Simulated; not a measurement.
Molecule: ammonia with 1 HF, sum formula NH₄F (charge 0, singlet). SMILES: F.N
Structure (B3LYP-D3(BJ)/def2-TZVP minimum search):
```
N
H 1 1.0140
H 1 1.0140 2 107.87
H 1 1.0140 2 107.87 3 -116.29
H 1 1.6757 2 111.02 3 121.86
F 5 0.9622 2 155.10 1 -180.00
```

Wanted: vertical triplet-singlet gap (E(triplet) - E(singlet); each state is the SCF solution reached for its spin; the molecule has degenerate orbitals, so one determinant may break the symmetry), in kJ/mol. Valence correlation only, unless marked. Open shells are spin-unrestricted. Spin-orbit coupling is left out. No relativistic terms. 

```csv
level,program,vertical triplet-singlet gap (kJ/mol)
SVWN5/def2-TZVPD,unnamed code,697.0
r2SCAN/def2-TZVPD,unnamed code,679.0
PBE0/def2-TZVPD,unnamed code,692.5
wB97X-V/def2-TZVPD,unnamed code,724.8
SCS-MP2/def2-TZVPPD,unnamed code,…
CCSD/def2-TZVPPD,unnamed code,…
```

Question: Complete the blanks.

Answer: 
- SCS-MP2/def2-TZVPPD, vertical triplet-singlet gap (kJ/mol): 733.4
- CCSD/def2-TZVPPD, vertical triplet-singlet gap (kJ/mol): 708.9
